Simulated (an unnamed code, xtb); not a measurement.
One start relaxed at several levels (xtb for GFN2-xTB, else the unnamed code in def2-TZVP; correlated levels with the program's default frozen cores; the unnamed code runs restricted): Zn(Me)(OH), reference geometry (rough xTB geometry).

```xyz
7

Zn     0.6421     0.3111     0.1927
C     -1.2359    -0.2963    -0.0683
H     -1.7274    -0.4795     0.8792
H     -1.2355    -1.2235    -0.6285
H     -1.8237     0.4279    -0.6145
O      2.3161     0.5386    -0.1606
H      3.0642     0.7217     0.3999
```
Charge 0, spin multiplicity 1.

MP2 started from a stationary point reached with PBE0-D3(BJ)/def2-TZVP. Bonds are judged by distance (1.2 times the sum of covalent radii, 1.32 for bridging hydrogen, 1.5 where pieces are held stiffly; atoms across a flat four-ring of two O, N, S or halogen bridges, and doubly bridged s-block atoms, are not joined).

```
level                                                       first stationary point  lowering from it (kcal/mol)         final structure  point group  C–Zn bonds (Å)  O–Zn bonds (Å)   C–H bonds (Å)  lowest mode (cm⁻¹)  rough cost (core-s, shared machine)
-----------  ---------------------------------------------------------------------  ---------------------------  ----------------------  -----------  --------------  --------------  --------------  ------------------  -----------------------------------
GFN2-xTB               not proven a minimum (small imaginary modes left: 12i cm⁻¹)                          0.0  same bonds, bent, 152°           C1           1.991           1.723  1.082 to 1.084                 12i                                    -
PBE0-D3(BJ)  very flat minimum (lowest mode 5i cm⁻¹; its symmetry is not resolved)                          0.0      same bonds, linear           C1           1.920           1.780           1.092                  5i                                  200
MP2                                                                        minimum                          0.0      same bonds, linear           Cs           1.902           1.772           1.091                  31       600 (from a pre-relaxed start)
```

MP2: Frozen core orbitals: 7, fewer than the noble-gas cores hold.
